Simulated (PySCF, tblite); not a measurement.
Isomers of C4H7NSi. Computed with GFN2-xTB (tblite): harmonic, unscaled wavenumbers at the GFN2-xTB geometry, gas phase. This tight-binding method is rough: wavenumbers can miss measured ones by several per cent, in bad cases by 10 to 20. Modes of hydrogen on silicon can be 10 to 20 % off. One conformer each.

Electronic energies: PBE0/pcSseg-1 single points on the GFN2-xTB geometries (PySCF, gas phase).

```
              SMILES  electronic energy, lowest = 0 (kcal/mol)
     C/N=C/C#C[SiH3]                                      40.2
     C#C/C=N\C[SiH3]                                      51.4
     C#C/C=N/C[SiH3]                                      52.1
     C/C=C/[SiH2]C#N                                       0.0
     C/C=C\[SiH2]C#N                                       1.7
     CC#C/C=N/[SiH3]                                      33.9
C[Si@@H]1C[C@@H]1C#N                                       6.3
```

How do GFN2-xTB zero-point energies change the relative energies?

```
              SMILES  ZPE (kcal/mol)  of it from modes above 1550 cm⁻¹  electronic (kcal/mol)  with ZPE, lowest = 0 (kcal/mol)  lowest mode (cm⁻¹)  rings
     C/C=C/[SiH2]C#N            58.6                              33.8                    0.0                              0.0                  31      0
     C/C=C\[SiH2]C#N            58.7                              33.8                    1.7                              1.8                  44      0
C[Si@@H]1C[C@@H]1C#N            60.5                              32.8                    6.3                              8.2                  85      1
     CC#C/C=N/[SiH3]            56.3                              32.3                   33.9                             31.6                 15i      0
     C/N=C/C#C[SiH3]            56.3                              32.0                   40.2                             37.9                   9      0
     C#C/C=N\C[SiH3]            56.3                              32.8                   51.4                             49.1                  44      0
     C#C/C=N/C[SiH3]            55.9                              32.5                   52.1                             49.4                  78      0
```

The zero-point energies span 4.6 kcal/mol, from `C#C/C=N/C[SiH3]` to `C[Si@@H]1C[C@@H]1C#N`. Slightly imaginary modes are left out of the zero-point energy: `CC#C/C=N/[SiH3]` 15.4i cm⁻¹. The order is unchanged.

And how do the electronic energies of GFN2-xTB itself compare?

`C/C=C/[SiH2]C#N` 14.7; `C/C=C\[SiH2]C#N` 14.7; `C[Si@@H]1C[C@@H]1C#N` 19.7; `CC#C/C=N/[SiH3]` 0.0; `C/N=C/C#C[SiH3]` 17.6; `C#C/C=N\C[SiH3]` 24.4; `C#C/C=N/C[SiH3]` 25.1 kcal/mol, lowest = 0. Against the energies above, taken from the same isomer `C/C=C/[SiH2]C#N`, the largest difference is 48.6 kcal/mol.

What do entropy and thermal enthalpy add at 298.15 K and 1 bar (rigid rotor, harmonic oscillator, one conformer each)?

| SMILES | point group | symmetry number | S (cal/(mol K)) | H − H(0) (kcal/mol) | ZPE + H − H(0) − TS (kcal/mol) |
| --- | --- | --- | --- | --- | --- |
| C/C=C/[SiH2]C#N | C1 | 1 | 91.0 | 5.94 | 37.4 |
| C/C=C\[SiH2]C#N | C1 | 1 | 89.6 | 5.83 | 37.8 |
| C[Si@@H]1C[C@@H]1C#N | C1 | 1 | 85.8 | 5.46 | 40.4 |
| C#C/C=N\C[SiH3] | C1 | 1 | 88.7 | 5.76 | 35.6 |
| C#C/C=N/C[SiH3] | C1 | 1 | 88.3 | 5.81 | 35.4 |

Not tabulated: `CC#C/C=N/[SiH3]` (lowest mode only 15i cm⁻¹); `C/N=C/C#C[SiH3]` (lowest mode only 8 cm⁻¹).

Wall time of the runs with 13 atoms in the input: PBE0/pcSseg-1 NMR shielding in PySCF (7 runs), 13 to 29 s each. They ran on one thread of Arm Neoverse N1 or Arm Neoverse V2. Each time covers all that its run computed. The hosts were shared, so the times are rough.
